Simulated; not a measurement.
## Nudged elastic band run: CH6GeOSe

input.yaml

```yaml
crystal:
  periodic: [false, false, false]
  atoms:
    - { symbol: C, position_ang: [0.797352, 1.687913, 0.029374] }
    - { symbol: Se, position_ang: [0.243972, 0.470992, 1.495943] }
    - { symbol: Ge, position_ang: [-0.96381, -1.10161, 0.191367] }
    - { symbol: O, position_ang: [0.012092, -2.53886, -0.322435] }
    - { symbol: H, position_ang: [-0.051794, 1.913253, -0.625295] }
    - { symbol: H, position_ang: [1.623323, 1.258244, -0.547458] }
    - { symbol: H, position_ang: [1.134483, 2.612479, 0.512331] }
    - { symbol: H, position_ang: [-2.079702, -1.738048, 1.047459] }
    - { symbol: H, position_ang: [-1.49576, -0.344254, -1.061114] }
    - { symbol: H, position_ang: [0.863045, -2.271209, -0.717173] }
basis:
  gaussian: { orbitals: def2-mTZVP }
hamiltonian:
  xc: pbe
neb:
  order_check: false
  images: 7
  f_tol: 0.05
  max_iterations: 60
  final_atoms:
    - { symbol: C, position_ang: [1.34511601, 0.85734605, 0.26922843] }
    - { symbol: Se, position_ang: [-0.57052846, 1.31873193, 0.21196672] }
    - { symbol: Ge, position_ang: [-1.20565426, -1.37013051, -0.01646553] }
    - { symbol: O, position_ang: [0.32165576, -1.96016446, -0.39425983] }
    - { symbol: H, position_ang: [1.89964722, 1.56906741, -0.34919257] }
    - { symbol: H, position_ang: [-0.62997519, 1.45596057, -1.27095724] }
    - { symbol: H, position_ang: [1.65018719, 0.94943952, 1.31737959] }
    - { symbol: H, position_ang: [-1.83687068, -1.51768912, 1.4062911] }
    - { symbol: H, position_ang: [-2.32325873, -1.16777429, -1.09207774] }
    - { symbol: H, position_ang: [1.43288213, -0.1858871, -0.07891394] }
  initial_path:
    images:
      - { positions_ang: [[0.797352, 1.687913, 0.029374], [0.243972, 0.470992, 1.495943], [-0.96381, -1.10161, 0.191367], [0.012092, -2.53886, -0.322435], [-0.051794, 1.913253, -0.625295], [1.623323, 1.258244, -0.547458], [1.134483, 2.612479, 0.512331], [-2.079702, -1.738048, 1.047459], [-1.49576, -0.344254, -1.061114], [0.863045, -2.271209, -0.717173]] }
      - { positions_ang: [[0.7948157, 1.65390958, -0.04996972], [0.19580366, 0.55682068, 1.46091115], [-0.94443706, -1.08092486, 0.18861014], [0.1441786, -2.38684029, -0.39435476], [-0.06478992, 1.88206117, -0.7206996], [1.66656776, 1.25976621, -0.11388453], [1.17034154, 2.59773014, 0.36939657], [-1.95267005, -1.7842921, 1.07682093], [-1.57741384, -0.3803782, -1.00976484], [0.6508046, -2.36895233, -0.80406634]] }
      - { positions_ang: [[0.7922794, 1.61990617, -0.12931343], [0.14763532, 0.64264936, 1.4258793], [-0.92506412, -1.06023971, 0.18585328], [0.27626521, -2.23482059, -0.46627453], [-0.07778584, 1.85086934, -0.81610421], [1.70981252, 1.26128841, 0.31968895], [1.20620008, 2.58298129, 0.22646215], [-1.8256381, -1.83053619, 1.10618286], [-1.65906769, -0.4165024, -0.95841568], [0.4385642, -2.46669566, -0.89095969]] }
      - { positions_ang: [[0.7897431, 1.58590275, -0.20865715], [0.09946699, 0.72847804, 1.39084744], [-0.90569118, -1.03955457, 0.18309642], [0.40835181, -2.08280088, -0.53819429], [-0.09078176, 1.8196775, -0.91150881], [1.75305729, 1.26281062, 0.75326242], [1.24205861, 2.56823243, 0.08352772], [-1.69860615, -1.87678029, 1.13554479], [-1.74072153, -0.45262661, -0.90706651], [0.2263238, -2.56443899, -0.97785303]] }
      - { positions_ang: [[0.7872068, 1.55189933, -0.28800087], [0.05129865, 0.81430672, 1.35581559], [-0.88631823, -1.01886943, 0.18033956], [0.54043842, -1.93078118, -0.61011405], [-0.10377767, 1.78848567, -1.00691342], [1.79630205, 1.26433283, 1.1868359], [1.27791715, 2.55348357, -0.05940671], [-1.57157419, -1.92302439, 1.16490672], [-1.82237537, -0.48875081, -0.85571735], [0.0140834, -2.66218233, -1.06474637]] }
      - { positions_ang: [[0.9266841, 1.37826101, -0.14869354], [-0.10415813, 0.94041303, 1.06985337], [-0.96615224, -1.1066847, 0.13113829], [0.48574276, -1.938127, -0.55615049], [0.39707855, 1.73363111, -0.84248321], [1.18973274, 1.31223976, 0.57238761], [1.37098466, 2.15247256, 0.28478986], [-1.63789832, -1.82169057, 1.22525282], [-1.94759621, -0.65850668, -0.91480745], [0.36878309, -2.04310852, -0.81828827]] }
      - { positions_ang: [[1.0661614, 1.20462269, -0.00938622], [-0.25961491, 1.06651933, 0.78389115], [-1.04598624, -1.19449997, 0.08193702], [0.43104709, -1.94547282, -0.50218694], [0.89793477, 1.67877654, -0.67805299], [0.58316343, 1.3601467, -0.04206067], [1.46405217, 1.75146155, 0.62898644], [-1.70422244, -1.72035675, 1.28559891], [-2.07281705, -0.82826255, -0.97389754], [0.72348277, -1.42403471, -0.57183016]] }
      - { positions_ang: [[1.2056387, 1.03098437, 0.1299211], [-0.41507168, 1.19262563, 0.49792894], [-1.12582025, -1.28231524, 0.03273575], [0.37635143, -1.95281864, -0.44822338], [1.398791, 1.62392198, -0.51362278], [-0.02340588, 1.40805363, -0.65650895], [1.55711968, 1.35045053, 0.97318301], [-1.77054656, -1.61902294, 1.34594501], [-2.19803789, -0.99801842, -1.03298764], [1.07818245, -0.80496091, -0.32537205]] }
      - { positions_ang: [[1.34511601, 0.85734605, 0.26922843], [-0.57052846, 1.31873193, 0.21196672], [-1.20565426, -1.37013051, -0.01646553], [0.32165576, -1.96016446, -0.39425983], [1.89964722, 1.56906741, -0.34919257], [-0.62997519, 1.45596057, -1.27095724], [1.65018719, 0.94943952, 1.31737959], [-1.83687068, -1.51768912, 1.4062911], [-2.32325873, -1.16777429, -1.09207774], [1.43288213, -0.1858871, -0.07891394]] }
```

Run as:

```bash
$ dft run input.yaml --threads 2 --pin off --max-ram 3072MiB --backend cpu --events-out ev --progress --plain --runs-dir out
```

Output, in part (warnings, iteration lines):

```
NEB end point (image 0): max|allowed force component| = 1.405e-2 eV/Å (the criterion of neb.relax_end_points is 1.000e-2)
NEB end point (image 8): max|allowed force component| = 1.522e-2 eV/Å (the criterion of neb.relax_end_points is 1.000e-2)
NEB iter   1: max|band force component| = 6.453e2 eV/Å  barrier→ = 110.0299 eV  barrier← = 108.1447 eV  Δτ_max = 0.2000 Å  (382 SCF iters)
NEB iter   2: max|band force component| = 3.743e2 eV/Å  barrier→ = 73.3814 eV  barrier← = 71.4962 eV  Δτ_max = 0.2000 Å  (265 SCF iters)
NEB iter   3: max|band force component| = 2.163e2 eV/Å  barrier→ = 45.3656 eV  barrier← = 43.4804 eV  Δτ_max = 0.2000 Å  (241 SCF iters)
NEB iter   4: max|band force component| = 1.166e2 eV/Å  barrier→ = 23.4089 eV  barrier← = 21.5236 eV  Δτ_max = 0.2000 Å  (249 SCF iters)
NEB iter   5: max|band force component| = 6.044e1 eV/Å  barrier→ = 16.6131 eV  barrier← = 14.7279 eV  Δτ_max = 0.2000 Å  (242 SCF iters)
NEB iter   6: max|band force component| = 4.509e1 eV/Å  barrier→ = 14.4104 eV  barrier← = 12.5252 eV  Δτ_max = 0.0999 Å  (229 SCF iters)
NEB iter   7: max|band force component| = 2.987e1 eV/Å  barrier→ = 11.2545 eV  barrier← = 9.3692 eV  Δτ_max = 0.0504 Å  (227 SCF iters)
NEB iter   8: max|band force component| = 2.451e1 eV/Å  barrier→ = 10.0807 eV  barrier← = 8.1954 eV  Δτ_max = 0.0251 Å  (222 SCF iters)
NEB iter   9: max|band force component| = 2.069e1 eV/Å  barrier→ = 9.0117 eV  barrier← = 7.1265 eV  Δτ_max = 0.0503 Å  (228 SCF iters)
NEB iter  10: max|band force component| = 1.132e1 eV/Å  barrier→ = 6.9131 eV  barrier← = 5.0279 eV  Δτ_max = 0.1018 Å  (227 SCF iters)
NEB iter  11: max|band force component| = 4.696e0 eV/Å  barrier→ = 5.3840 eV  barrier← = 3.4987 eV  Δτ_max = 0.2000 Å  (218 SCF iters)
NEB iter  12: max|band force component| = 3.441e0 eV/Å  barrier→ = 5.3708 eV  barrier← = 3.4856 eV  Δτ_max = 0.1976 Å  (248 SCF iters)
NEB iter  13: max|band force component| = 3.633e0 eV/Å  barrier→ = 5.4633 eV  barrier← = 3.5780 eV  Δτ_max = 0.1989 Å  (239 SCF iters)
NEB iter  14: max|band force component| = 3.197e0 eV/Å  barrier→ = 5.4359 eV  barrier← = 3.5507 eV  Δτ_max = 0.2000 Å  (243 SCF iters)
NEB iter  15: max|band force component| = 3.180e0 eV/Å  barrier→ = 5.3295 eV  barrier← = 3.4443 eV  Δτ_max = 0.2000 Å  (231 SCF iters)
NEB iter  16: max|band force component| = 2.802e0 eV/Å  barrier→ = 5.0862 eV  barrier← = 3.2009 eV  Δτ_max = 0.1990 Å  (224 SCF iters)
NEB iter  17: max|band force component| = 2.705e0 eV/Å  barrier→ = 4.8197 eV  barrier← = 2.9345 eV  Δτ_max = 0.1992 Å  (223 SCF iters)
NEB iter  18: max|band force component| = 2.635e0 eV/Å  barrier→ = 4.6246 eV  barrier← = 2.7393 eV  Δτ_max = 0.1001 Å  (237 SCF iters)
NEB iter  19: max|band force component| = 3.412e0 eV/Å  barrier→ = 4.8336 eV  barrier← = 2.9484 eV  Δτ_max = 0.1020 Å  (221 SCF iters)
NEB iter  20: max|band force component| = 3.315e0 eV/Å  barrier→ = 4.9340 eV  barrier← = 3.0488 eV  Δτ_max = 0.2000 Å  (220 SCF iters)
NEB iter  21: max|band force component| = 2.811e0 eV/Å  barrier→ = 5.1098 eV  barrier← = 3.2246 eV  Δτ_max = 0.2000 Å  (247 SCF iters)
NEB iter  22: max|band force component| = 3.416e0 eV/Å  barrier→ = 5.3905 eV  barrier← = 3.5053 eV  Δτ_max = 0.1013 Å  (240 SCF iters)
NEB iter  23: max|band force component| = 2.028e0 eV/Å  barrier→ = 5.2345 eV  barrier← = 3.3493 eV  Δτ_max = 0.1015 Å  (229 SCF iters)
NEB iter  24: max|band force component| = 2.821e0 eV/Å  barrier→ = 4.9378 eV  barrier← = 3.0525 eV  Δτ_max = 0.2000 Å  (243 SCF iters)
NEB iter  25: max|band force component| = 1.931e0 eV/Å  barrier→ = 4.1257 eV  barrier← = 2.2405 eV  Δτ_max = 0.1986 Å  (236 SCF iters)
NEB iter  26: max|band force component| = 1.292e0 eV/Å  barrier→ = 3.8541 eV  barrier← = 1.9688 eV  Δτ_max = 0.1992 Å  (237 SCF iters)
NEB iter  27: max|band force component| = 1.686e0 eV/Å  barrier→ = 3.9738 eV  barrier← = 2.0885 eV  Δτ_max = 0.0980 Å  (234 SCF iters)
NEB iter  28: max|band force component| = 1.135e0 eV/Å  barrier→ = 3.6559 eV  barrier← = 1.7707 eV  Δτ_max = 0.0990 Å  (238 SCF iters)
NEB iter  29: max|band force component| = 1.151e0 eV/Å  barrier→ = 3.3181 eV  barrier← = 1.4329 eV  Δτ_max = 0.1995 Å  (236 SCF iters)
NEB iter  30: max|band force component| = 1.753e0 eV/Å  barrier→ = 3.1530 eV  barrier← = 1.2678 eV  Δτ_max = 0.0971 Å  (232 SCF iters)
NEB iter  31: max|band force component| = 9.036e-1 eV/Å  barrier→ = 2.9646 eV  barrier← = 1.0793 eV  Δτ_max = 0.0979 Å  (230 SCF iters)
NEB iter  32: max|band force component| = 5.824e-1 eV/Å  barrier→ = 2.7976 eV  barrier← = 0.9123 eV  Δτ_max = 0.0983 Å  (222 SCF iters)
NEB iter  33: max|band force component| = 6.805e-1 eV/Å  barrier→ = 2.4748 eV  barrier← = 0.5896 eV  Δτ_max = 0.0979 Å  (222 SCF iters)
NEB iter  34: max|band force component| = 9.761e-1 eV/Å  barrier→ = 2.2678 eV  barrier← = 0.3825 eV  Δτ_max = 0.1915 Å  (221 SCF iters)
NEB iter  35: max|band force component| = 9.568e-1 eV/Å  barrier→ = 2.0789 eV  barrier← = 0.1936 eV  Δτ_max = 0.2000 Å  (234 SCF iters)
NEB iter  36: max|band force component| = 1.744e0 eV/Å  barrier→ = 2.4287 eV  barrier← = 0.5434 eV  Δτ_max = 0.0990 Å  (233 SCF iters)
NEB iter  37: max|band force component| = 1.071e0 eV/Å  barrier→ = 2.1448 eV  barrier← = 0.2595 eV  Δτ_max = 0.1961 Å  (223 SCF iters)
NEB iter  38: max|band force component| = 1.349e0 eV/Å  barrier→ = 2.0023 eV  barrier← = 0.1171 eV  Δτ_max = 0.1966 Å  (227 SCF iters)
NEB iter  39: max|band force component| = 1.478e0 eV/Å  barrier→ = 1.9373 eV  barrier← = 0.0521 eV  Δτ_max = 0.2000 Å  (227 SCF iters)
NEB iter  40: max|band force component| = 1.199e0 eV/Å  barrier→ = 1.9404 eV  barrier← = 0.0551 eV  Δτ_max = 0.1979 Å  (228 SCF iters)
NEB iter  41: max|band force component| = 1.129e0 eV/Å  barrier→ = 1.9447 eV  barrier← = 0.0595 eV  Δτ_max = 0.1970 Å  (225 SCF iters)
NEB iter  42: max|band force component| = 1.213e0 eV/Å  barrier→ = 1.9417 eV  barrier← = 0.0565 eV  Δτ_max = 0.1987 Å  (220 SCF iters)
NEB iter  43: max|band force component| = 1.247e0 eV/Å  barrier→ = 1.9421 eV  barrier← = 0.0569 eV  Δτ_max = 0.2000 Å  (228 SCF iters)
NEB iter  44: max|band force component| = 1.228e0 eV/Å  barrier→ = 1.9433 eV  barrier← = 0.0581 eV  Δτ_max = 0.1999 Å  (219 SCF iters)
NEB iter  45: max|band force component| = 1.090e0 eV/Å  barrier→ = 1.9452 eV  barrier← = 0.0600 eV  Δτ_max = 0.1988 Å  (218 SCF iters)
NEB iter  46: max|band force component| = 1.119e0 eV/Å  barrier→ = 1.9467 eV  barrier← = 0.0615 eV  Δτ_max = 0.1989 Å  (221 SCF iters)
NEB iter  47: max|band force component| = 8.097e-1 eV/Å  barrier→ = 1.9500 eV  barrier← = 0.0648 eV  Δτ_max = 0.2000 Å  (224 SCF iters)
NEB iter  48: max|band force component| = 6.004e-1 eV/Å  barrier→ = 1.9580 eV  barrier← = 0.0727 eV  Δτ_max = 0.1994 Å  (224 SCF iters)
NEB iter  49: max|band force component| = 4.762e-1 eV/Å  barrier→ = 1.9700 eV  barrier← = 0.0848 eV  CI = image 7  Δτ_max = 0.2000 Å  (224 SCF iters)
NEB iter  50: max|band force component| = 1.202e0 eV/Å  barrier→ = 1.9769 eV  barrier← = 0.0917 eV  CI = image 7  Δτ_max = 0.0999 Å  (229 SCF iters)
NEB iter  51: max|band force component| = 7.732e-1 eV/Å  barrier→ = 1.9747 eV  barrier← = 0.0894 eV  CI = image 7  Δτ_max = 0.1939 Å  (223 SCF iters)
NEB iter  52: max|band force component| = 4.188e-1 eV/Å  barrier→ = 1.9797 eV  barrier← = 0.0944 eV  CI = image 7  Δτ_max = 0.2000 Å  (219 SCF iters)
NEB iter  53: max|band force component| = 1.109e0 eV/Å  barrier→ = 2.0097 eV  barrier← = 0.1244 eV  CI = image 7  Δτ_max = 0.1014 Å  (231 SCF iters)
NEB iter  54: max|band force component| = 4.860e-1 eV/Å  barrier→ = 2.0245 eV  barrier← = 0.1392 eV  CI = image 7  Δτ_max = 0.2000 Å  (217 SCF iters)
NEB iter  55: max|band force component| = 5.638e-1 eV/Å  barrier→ = 2.0352 eV  barrier← = 0.1500 eV  CI = image 7  Δτ_max = 0.0999 Å  (217 SCF iters)
NEB iter  56: max|band force component| = 3.740e-1 eV/Å  barrier→ = 2.0593 eV  barrier← = 0.1741 eV  CI = image 7  Δτ_max = 0.1997 Å  (220 SCF iters)
NEB iter  57: max|band force component| = 4.801e-1 eV/Å  barrier→ = 2.1041 eV  barrier← = 0.2189 eV  CI = image 7  Δτ_max = 0.1003 Å  (223 SCF iters)
NEB iter  58: max|band force component| = 4.849e-1 eV/Å  barrier→ = 2.1338 eV  barrier← = 0.2485 eV  CI = image 7  Δτ_max = 0.0912 Å  (224 SCF iters)
NEB iter  59: max|band force component| = 7.133e-1 eV/Å  barrier→ = 2.1242 eV  barrier← = 0.2390 eV  CI = image 7  Δτ_max = 0.2000 Å  (224 SCF iters)
NEB iter  60: max|band force component| = 5.580e-1 eV/Å  barrier→ = 2.1458 eV  barrier← = 0.2605 eV  CI = image 7  Δτ_max = 0.1979 Å  (223 SCF iters)
Error: NEB band did not converge after 60 iterations: max|band force component| = 5.58e-1 eV/Å (threshold 5.0e-2); raise `neb.max_iterations` in a new run, which can start from the last band evaluated (`neb.initial_path`, with `crystal.atoms` and `neb.final_atoms` set to its first and last images), …
```

The run ended unconverged. The band didn't meet its force threshold, so its energies are provisional: the largest band force was still 0.56 eV/Å, and over the last iterations the top moved between 2.12 and 2.15 eV. Neighbouring images lie up to 4.1 Å apart, so the band is torn or far too coarse. Inner images lie below an end point, which means an intermediate or an end that isn't the lowest structure nearby. The orbitals stay closed-shell, which can raise the energy where a bond breaks towards radicals; this wasn't checked here.

Final band (atoms are numbered from 1 in the order of the input):

| image | path coordinate (Å) | energy (eV) | C1–H6 (Å) | O4–H10 (Å) | C1–H10 (Å) |
| --- | --- | --- | --- | --- | --- |
| 0 | 0.00 | 0.00 | 1.10 | 0.98 | 4.03 |
| 1 | 2.54 | 0.00 | 1.10 | 0.98 | 4.28 |
| 2 | 5.08 | 0.03 | 1.10 | 0.98 | 3.60 |
| 3 | 7.61 | 0.09 | 1.09 | 0.98 | 3.56 |
| 4 | 10.15 | 0.07 | 1.09 | 0.98 | 3.43 |
| 5 | 12.69 | -0.05 | 1.10 | 0.98 | 4.09 |
| 6 | 15.23 | 0.32 | 1.09 | 0.99 | 2.87 |
| 7 | 17.77 | 2.15 | 2.60 | 2.91 | 1.09 |
| 8 | 21.89 | 1.89 | 2.58 | 2.12 | 1.10 |

The run took 21 min on 2 threads of Arm Neoverse V1, on a shared host, peak memory 0.2 GiB.
